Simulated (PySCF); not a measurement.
Dipole moment (D) of eight silicon and germanium compounds: PBE beside HF, computed with PySCF for isolated molecules in the bases named; differences from unrounded values. The eight are the first of their class met in an unordered collection, after screening for sound electronic states; none was chosen by its value, except that the dipole had to exceed 0.05 D. Each molecule has one DFT geometry for both levels.

```csv
molecule,basis,HF,PBE,difference
"Se(SeH)(OSiH3) (H₄OSe₂Si), SMILES [SiH3]O[Se][SeH]",def2-TZVP,0.79,0.69,-0.10
"C₂H₁₀O₂Si₂, SMILES C[C@H](O)[SiH2]O[SiH3]",def2-TZVP,1.68,1.27,-0.42
"C3H6OSi, SMILES C#C[Si@H](O)C",def2-TZVP,1.18,0.83,-0.35
"ClFH5NSi2, SMILES [SiH2](F)[Si@H](Cl)N",def2-TZVP,1.78,1.88,0.10
"C2H7ClFNSi, SMILES CC[Si@](N)(F)Cl",def2-TZVP,2.68,2.52,-0.16
"C₂H₁₀OSi₃, SMILES C(=O)[Si@@H](C[SiH3])[SiH3]",def2-TZVP,2.02,1.38,-0.64
"C3H12Si3, SMILES C1CC[SiH]1[SiH2][SiH3]",def2-TZVP,0.63,0.83,0.20
"C₂H₈N₂Si₂, SMILES N[Si@@H]1C=N[C@H]1[SiH3]",def2-TZVP,3.58,3.35,-0.24
```

PBE lies below HF in 6 and above it in 2 of the eight; the mean signed difference is -0.20 and the largest -0.64 D.
